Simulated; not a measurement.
The numbers below are computed, except where a source is named.
All-electron atom: the chlorine ion Cl15+ in [He]. Code: a radial shooting solver on a logarithmic mesh with Libxc functionals. Model: Dirac Kohn-Sham, LDA (Slater exchange, Perdew-Wang correlation), spin-unpolarised, spherical densities, finite nucleus; Fermi nuclear charge, rms radius 3.3654 fm.

Normalised radial functions P(r) = r R(r) (large component), r in bohr:

r,1s1/2,2p1/2
0.004781,0.6162,0.0054
0.005793,0.7328,0.0077
0.007019,0.8683,0.0110
0.008505,1.0244,0.0156
0.01031,1.2022,0.0223
0.01249,1.4017,0.0317
0.01513,1.6216,0.0450
0.01833,1.8584,0.0638
0.02221,2.1056,0.0899
0.02691,2.3531,0.1261
0.03261,2.5862,0.1755
0.03951,2.7858,0.2421
0.04788,2.9289,0.3302
0.05801,2.9905,0.4443
0.07085,2.9432,0.5946
0.08585,2.7744,0.7704
0.104,2.4831,0.9740
0.126,2.0875,1.1953
0.1527,1.6269,1.4148
0.1851,1.1570,1.6029
0.2242,0.7364,1.7224
0.2717,0.4099,1.7361
0.3292,0.1939,1.6195
0.3989,0.0754,1.3759
0.4833,0.0231,1.0439
0.5856,0.0053,0.6907
0.7096,0.0009,0.3873
0.8597,0.0001,0.1776
1.042,0.0000,0.0639
1.262,0.0000,0.0171

1s1/2: eigenvalue -3543.6 eV, 0 radial nodes, <r> = 0.0901 bohr, 90 % of the charge inside 0.161 bohr. 2p1/2 (empty): eigenvalue -801.11 eV, 0 radial nodes, <r> = 0.318 bohr, 90 % of the charge inside 0.510 bohr.

Timing: the calculation behind this took 0.03 s of wall time on one thread (processor not recorded).
